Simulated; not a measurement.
**Si29H36 with surface Si-H replaced by Si-Br: computed trends**

7 gas-phase species were relaxed and their properties computed with PBE0-D3(BJ)/def2-SVP // PBE-D3(BJ)/def2-SVP. The level after // gave the geometry.

Orbital energies are measured against the vacuum level.

A: Si29H36 nanodot (65 atoms, charge 0, multiplicity 1)
B: Si29H35(Br)1 nanodot, groups spread as far apart as possible (65 atoms, charge 0, multiplicity 1)
C: Si29H34(Br)2 nanodot, groups spread as far apart as possible (65 atoms, charge 0, multiplicity 1)
D: Si29H32(Br)4 nanodot, groups spread as far apart as possible (65 atoms, charge 0, multiplicity 1)
E: Si29H30(Br)6 nanodot, groups spread as far apart as possible (65 atoms, charge 0, multiplicity 1)
F: Si29H27(Br)9 nanodot, groups spread as far apart as possible (65 atoms, charge 0, multiplicity 1)
G: Si29H24(Br)12 nanodot, groups spread as far apart as possible (65 atoms, charge 0, multiplicity 1)

```json
[
 {"species": "A", "HOMO (eV)": "-7.17", "LUMO (eV)": "-1.82", "HOMO–LUMO gap (eV)": "5.35", "dipole moment (D)": "0.00"},
 {"species": "B", "HOMO (eV)": "-7.17", "LUMO (eV)": "-1.96", "HOMO–LUMO gap (eV)": "5.21", "dipole moment (D)": "1.57"},
 {"species": "C", "HOMO (eV)": "-7.17", "LUMO (eV)": "-2.10", "HOMO–LUMO gap (eV)": "5.08", "dipole moment (D)": "1.33"},
 {"species": "D", "HOMO (eV)": "-7.28", "LUMO (eV)": "-2.20", "HOMO–LUMO gap (eV)": "5.08", "dipole moment (D)": "0.00"},
 {"species": "E", "HOMO (eV)": "-7.27", "LUMO (eV)": "-2.51", "HOMO–LUMO gap (eV)": "4.76", "dipole moment (D)": "1.74"},
 {"species": "F", "HOMO (eV)": "-7.20", "LUMO (eV)": "-2.79", "HOMO–LUMO gap (eV)": "4.41", "dipole moment (D)": "2.45"},
 {"species": "G", "HOMO (eV)": "-7.26", "LUMO (eV)": "-3.00", "HOMO–LUMO gap (eV)": "4.26", "dipole moment (D)": "0.00"}
]
```

The HOMO runs from -7.28 eV (D) to -7.17 eV (A), a spread of 0.11 eV. The LUMO runs from -3.00 eV (G) to -1.82 eV (A), a spread of 1.18 eV. The HOMO–LUMO gap runs from 4.26 eV (G) to 5.35 eV (A), a spread of 1.09 eV. The dipole moment runs from 0.00 D (A) to 2.45 D (F), a spread of 2.45 D.

PBE-D3(BJ)/def2-SVP minus the first level at the same geometries, species by species (eV):

```
species  HOMO–LUMO gap
-------  -------------
A                -1.57
B                -1.60
C                -1.61
D                -1.62
E                -1.65
F                -1.62
G                -1.64
```

The mean shift of the HOMO–LUMO gap is -1.62 eV.

Derived quantity: redistribution energy (mixed species minus the weighted end members), in kcal/mol. Level 1: PBE0-D3(BJ)/def2-SVP // PBE-D3(BJ)/def2-SVP. Level 2: PBE-D3(BJ)/def2-SVP.

| case | level 1 | level 2 |
|---|---|---|
| 4 of 12 monohydride sites: Si29H32(Br)4 nanodot, groups spread as far apart as possible | -3.9 | -3.6 |
| 6 of 12 monohydride sites: Si29H30(Br)6 nanodot, groups spread as far apart as possible | -3.8 | -3.5 |
| 9 of 12 monohydride sites: Si29H27(Br)9 nanodot, groups spread as far apart as possible | -2.2 | -2.1 |
| 2 of 12 monohydride sites: Si29H34(Br)2 nanodot, groups spread as far apart as possible | -2.0 | -1.7 |
| 1 of 12 monohydride sites: Si29H35(Br)1 nanodot, groups spread as far apart as possible | -1.0 | -0.9 |

At level 1 the values run from -3.9 to -1.0 kcal/mol. Level 2 differs from level 1 by 0.2 kcal/mol on average, and both put the cases in the same order.

Limits: lone species in the gas phase, one start for each with no search for lower structures at the DFT level, no frequency check at the DFT level, no zero-point, thermal or spin–orbit terms unless named.

Codes: unnamed code.
